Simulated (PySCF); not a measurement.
Removing the step error of a finite difference

System: H₂BClS₂ (SMILES SB(S)Cl), singlet, at a GFN2-xTB geometry. Level: B3LYP/6-31G, polarisability run with PySCF. Sums are taken with unrounded values, so a last digit can differ.

Second differences of the energy in a field along z gave a polarisability along z of 33.613 bohr³ at step 0.005 and 33.637 bohr³ at step 0.02 (atomic units).

### Question
Extrapolate to zero step.

### Answer
The leading error of a symmetric difference goes as h², so A(h) = A0 + c h². Then c = (33.637 - (33.613))/(0.02² - 0.005²) = 64.4 (atomic units) and A0 = 33.613 - c × 0.005² = 33.611 bohr³. The analytic value from the same program and level is 33.611 bohr³: the smaller step missed it by 0.002, the extrapolation by 0.000.
